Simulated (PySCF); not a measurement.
**Interval between two levels of At⁺ by level of theory**

At⁺ [Xe] 4f14 5d10 6s2 6p4 [3P2, M_J = 2] → At⁺ [Xe] 4f14 5d10 6s1 6p4 7s1 [5P3, M_J = 3], as a difference of total energies. All numbers are calculated (PySCF 2.14, the two-component X2C-1e Hamiltonian, in x2c-SVPall-2c with one added diffuse shell each of s, p type (8s12p7d2f, 93 functions)). Correlated levels: [Kr] 4d10 4f14 frozen; the 22 highest virtual spinors dropped. "Screened" scales the spin-orbit matrix elements by Boettger's factors to mimic the two-electron term; Breit and QED terms are absent.

```
                    method  interval between two levels (cm⁻¹)
           GHF (spin-free)                              174400
          GMP2 (spin-free)                              174170
 GHF (screened spin-orbit)                              176030
GMP2 (screened spin-orbit)                              175840
```

The labels give the starting determinants; with spin-orbit coupling the two ends relaxed to ⟨J²⟩ = 6.01, ⟨L²⟩ = 3.06, ⟨S²⟩ = 1.84 and ⟨J²⟩ = 12.02, ⟨L²⟩ = 2.59, ⟨S²⟩ = 5.90.

The promoted electron is Rydberg-like, and one or two diffuse shells describe it only roughly, which tends to raise the upper state.
